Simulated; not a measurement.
A set of 12 reactions (ligand exchange), with CCSD(T)/CBS values in kJ/mol:

```json
{"reaction": "`[OH][Sc]([OH])[Cl]` + H–F → `[OH][Sc]([F])[Cl]` + H₂O", "ΔE": "-44.9"}
{"reaction": "`BB(C)[SiH2]F` + `BNC` → `BN(C)[SiH2]F` + `BBC`", "ΔE": "-64.7"}
{"reaction": "`[OH][Mg][OH]` + HCl → `[OH][Mg][Cl]` + H₂O", "ΔE": "-84.3"}
{"reaction": "`[NH]=[V]([F])([F])[Cl]` + HCl → `[NH]=[V]([F])([Cl])[Cl]` + H–F", "ΔE": "-6.2"}
{"reaction": "`N[SiH2][O][SnH3]` + `N[SiH2]S` → `N[SiH2]S[SiH2]N` + `[OH][SnH3]`", "ΔE": "50.5"}
{"reaction": "`[CH3][AlH][SiH2]Cl` + H₂S → `[CH3][AlH][SH]` + `[SiH3]Cl`", "ΔE": "-122.1"}
{"reaction": "`Cl[SiH2][S][GeH2][Cl]` + CH₃SH → `C[S][GeH2][Cl]` + `S[SiH2]Cl`", "ΔE": "3.5"}
{"reaction": "`F[C]1=C([SiH3])[CH2][AlH]1` + H₂Te → `[SiH3][TeH]` + `F[C]1=C[CH2][AlH]1`", "ΔE": "-50.4"}
{"reaction": "`O[Si](Cl)(Cl)O[SiH3]` + CH₃OH → `CO[Si](O)(Cl)Cl` + `O[SiH3]`", "ΔE": "15.7"}
{"reaction": "`OCBBr` + HCl → `OCBCl` + HBr", "ΔE": "-4.8"}
{"reaction": "`CB(N)C[SiH3]` + `[NH2][Sn][OH]` → `[NH2][Sn][O][SiH3]` + `CB(C)N`", "ΔE": "-103.5"}
{"reaction": "`FB[SiH2]Cl` + H₂S → `FB[SiH2]S` + HCl", "ΔE": "36.2"}
```

Calculated with an electronic-structure code (gas phase, PBE0-D4/def2-TZVP geometries, no zero-point term in ΔE). CBS: MP2 limit from def2 TZ/QZ plus the TZ coupled-cluster correction, frozen cores. This one scheme is used for every species. Functionals use def2-TZVPP. B3LYP here is the variant with VWN-RPA as its local correlation; programs differ in this. def2 core potentials past Kr. For Br, Ge, Mg, Sc, Sn, Te, V outer-core shells are correlated without core-valence functions, which leaves a few kJ/mol of doubt a bond. Scalar relativity is left out up to krypton. Each species was taken in one conformer, which may not be the lowest.

Problem. Give the mean, mean absolute and largest difference (level minus CCSD(T)/CBS, kJ/mol) for: PBE0-D4, B3LYP-D4, ωB97X-V, ωB97M-V, PBE, r2SCAN, B3LYP, HF/def2-TZVPP, SCS-MP2/def2-TZVPP, HF/def2-QZVPP, MP2/def2-QZVPP, SCS-MP2/def2-QZVPP, HF/CBS(def2), MP2/CBS(def2). (Best estimate.)

Solution. The program gave:
| level | mean | mean absolute | largest |
| --- | --- | --- | --- |
| PBE0-D4 | 0.7 | 6.6 | 17.8 |
| B3LYP-D4 | 1.2 | 4.2 | 11.7 |
| ωB97X-V | 1.1 | 4.5 | 19.6 |
| ωB97M-V | 0.3 | 3.9 | 14.3 |
| PBE | 2.0 | 10.0 | 28.6 |
| r2SCAN | 0.1 | 5.2 | 15.3 |
| B3LYP | 0.9 | 5.6 | 17.3 |
| HF/def2-TZVPP | -2.2 | 12.0 | 22.5 |
| SCS-MP2/def2-TZVPP | -1.7 | 4.1 | -9.1 |
| HF/def2-QZVPP | -2.3 | 12.8 | 24.8 |
| MP2/def2-QZVPP | -3.6 | 4.5 | -24.4 |
| SCS-MP2/def2-QZVPP | -2.3 | 4.0 | -11.9 |
| HF/CBS(def2) | -2.3 | 13.0 | 25.1 |
| MP2/CBS(def2) | -3.9 | 5.1 | -26.8 |

The largest T1 diagnostic in the set is 0.031, for `[NH]=[V]([F])([Cl])[Cl]` (customary mark 0.02).

CCSD(T)/CBS is a level of theory with its own doubt, and the functionals carry their triple-zeta basis error, so these figures describe this set and don't rank the functionals.

Wall times of runs on species here (2 to 15 atoms): PBE0-D4/def2-TZVPP single point (42 runs), 0.15 to 15 s each on 2 to 4 threads, plus one NVIDIA H100 GPU for 4 of the runs; B97M-V/def2-TZVPP single point (34 runs), 0.45 to 20 s each on 2 to 4 threads; wB97M-V/def2-TZVPP single point (42 runs), 0.55 to 30 s each on 2 to 4 threads, plus one NVIDIA H100 GPU for 4 of the runs; CCSD(T)/def2-QZVPP single point (13 runs), 0.75 s to 1.9 min each on 2 to 4 threads, plus one NVIDIA H100 GPU for one of the runs; PBE0-D4/def2-TZVP relaxation (42 runs), 0.6 s to 7.7 min each on 2 to 4 threads, plus one NVIDIA H100 GPU for 4 of the runs; PBE0-D4/def2-TZVP vibrational analysis (34 runs), 0.8 s to 5.8 min each on 2 to 4 threads. They ran on various AMD EPYC, Arm Neoverse and Intel Xeon processors (where recorded). Some hosts and some GPUs were shared, and the program was a development build.
